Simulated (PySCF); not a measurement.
Several orderings of computed values.

All species are isolated and taken at one optimised geometry, non-relativistic unless stated. Electronic properties by PySCF.

The conformers computed, where there is a choice (atom-mapped SMILES and torsion angles):
- `[CH3:1][O:2][CH2:3][C:4](=[O:5])[NH:6][SiH2:7][SiH3:8]`: C1–O2–C3–C4 -78°, O2–C3–C4–O5 155°, C3–C4–N6–Si7 -179°, C4–N6–Si7–Si8 1°
- `[N:1]#[C:2][S:3][c:4]1[cH:5][cH:6][cH:7][o:8]1`: C2–S3–C4–C5 83°
- `[CH3:1][O:2][CH2:3][SiH2:4][N:5]([SiH3:6])[CH:7]=[O:8]`: C1–O2–C3–Si4 -176°, O2–C3–Si4–N5 -175°, C3–Si4–N5–Si6 5°, Si4–N5–C7–O8 0°
- `[CH3:1][SiH2:2]/[CH:3]=[C:4](/[Cl:5])[C:6](=[O:7])[CH2:8][SiH3:9]`: C1–Si2–C3–C4 -78°, C3–C4–C6–O7 6°, C4–C6–C8–Si9 -71°
- `[O:1]=[C:2]([F:3])[CH:4]1[CH2:5][CH2:6]1`: O1–C2–C4–C5 34°
- `[CH2:1]=[C:2]1[C@@H:3]([O:4][SiH2:5][F:6])[C@@H:7]1[CH:8]1[CH2:9][CH2:10]1`: C2–C3–O4–Si5 146°, C3–O4–Si5–F6 64°, C3–C7–C8–C9 -127°
- `[CH2:1]=[C:2](/[CH:3]=[CH:4]\[O:5]/[CH:6]=[CH:7]/[F:8])[SiH2:9][CH3:10]`: C1–C2–C3–C4 173°, C3–C4–O5–C6 157°, C4–O5–C6–C7 -13°, C1–C2–Si9–C10 8°
- `[PH2:1][PH:2][PH2:3]`: H–P1–P2–P3 88°, H–P1–P2–P3 180°, H–P3–P2–P1 -88°, H–P3–P2–P1 180°
- `[CH2:1]=[C:2]([CH3:3])[O:4][SiH-:5][O:6][SiH3:7]`: C1–C2–O4–Si5 -8°, C2–O4–Si5–O6 178°, O4–Si5–O6–Si7 -39°
- `[CH3:1][CH2:2][C:3]([S-:4])([CH2:5][CH3:6])[C:7](=[O:8])[OH:9]`: C1–C2–C3–S4 -69°, C2–C3–C5–C6 58°, C2–C3–C7–O8 -152°, H–O9–C7–C3 167°
- `[H]/[N:1]=[CH:2]/[CH2:3][C:4]([F:5])([F:6])[C:7]([F:8])([F:9])[F:10]`: N1–C2–C3–C4 128°, C2–C3–C4–F5 178°, C3–C4–C7–F8 -174°

Task: Rank by HOMO–LUMO gap, lowest first (PBE0/pcSseg-1 at GFN2-xTB geometries).
A. `C[SiH2]/C=C(/Cl)C(=O)C[SiH3]` (C5H11ClOSi2)
B. `C1C(C1)C(=O)F` (C4H5FO)
C. `COC[SiH2]N(C=O)[SiH3]` (C3H11NO2Si2)
D. `N([SiH2][SiH3])C(COC)=O` (C3H11NO2Si2)
E. `C(/C(=C)[SiH2]C)=C/O/C=C/F` (C7H11FOSi)
F. `C=C1[C@@H](O[SiH2]F)[C@@H]1C1CC1` (C7H11FOSi)
G. `N#CSc1ccco1` (C5H3NOS)
H. `PPP` (P3H5)

Result: E (5.36 eV), A (5.51 eV), H (6.35 eV), G (6.50 eV), F (7.16 eV), D (7.29 eV), C (7.58 eV), B (8.54 eV).

Task: Rank by smallest rotational constant, lowest first (GFN2-xTB).
A. `C=C(C)O[SiH-]O[SiH3]` ([C3H9O2Si2]-)
B. `COC[SiH2]N([SiH3])C=O` (C3H11NO2Si2)
C. `CCC([S-])(CC)C(=O)O` ([C6H11O2S]-)
D. `C=C(/C=C\O/C=C/F)[SiH2]C` (C7H11FOSi)
E. `PPP` (P3H5)
F. `N#CSc1ccco1` (C5H3NOS)
G. `COCC(=O)N[SiH2][SiH3]` (C3H11NO2Si2)

Result: D (0.430 GHz), B (0.582 GHz), G (0.653 GHz), A (0.757 GHz), C (1.031 GHz), F (1.120 GHz), E (2.217 GHz).

Task: Rank by HOMO energy, highest first (PBE0/pcSseg-1 at GFN2-xTB geometries).
A. `PPP` (P3H5)
B. `C=C(/C=C\O/C=C/F)[SiH2]C` (C7H11FOSi)
C. `C1CC1C(F)=O` (C4H5FO)
D. `C[SiH2]/C=C(/Cl)C(=O)C[SiH3]` (C5H11ClOSi2)
E. `O(CC(=O)N[SiH2][SiH3])C` (C3H11NO2Si2)

Result: B (-6.40 eV), A (-6.51 eV), E (-7.36 eV), D (-7.79 eV), C (-8.98 eV).

Task: Give the two extremes of that set in hartree.

Result: `O=C(F)C1CC1`: -0.330 Eh; `C=C(/C=C\O/C=C/F)[SiH2]C`: -0.235 Eh.

Task: Rank by dipole moment, lowest first (PBE0/pcSseg-1 at GFN2-xTB geometries).
A. `COC[SiH2]N([SiH3])C=O` (C3H11NO2Si2)
B. `C=C(/C=C\O/C=C/F)[SiH2]C` (C7H11FOSi)
C. `N(/[H])=C\CC(F)(C(F)(F)F)F` (C4H4F5N)
D. `[SiH3]CC(/C(Cl)=C\[SiH2]C)=O` (C5H11ClOSi2)
E. `COCC(=O)N[SiH2][SiH3]` (C3H11NO2Si2)
F. `N#CSC1=CC=CO1` (C5H3NOS)
G. `O=C(F)C1CC1` (C4H5FO)
H. `P(P)P` (P3H5)

Result: H (0.91 D), B (1.62 D), D (1.83 D), C (2.24 D), E (3.03 D), G (3.49 D), F (4.16 D), A (4.35 D).

Task: Give the two extremes of that set in atomic units.

Result: `PPP` (P3H5): 0.36 au; `COC[SiH2]N([SiH3])C=O`: 1.71 au.

Time and hardware: 11 timed runs behind this (PBE0/pcSseg-1 NMR shielding; inputs of 8 to 21 atoms) took 4.8 s to 1.9 min of wall time each (median 41 s), on one thread of various Arm Neoverse and Intel Xeon processors (where recorded). Some hosts were shared with other jobs, which can slow a run.
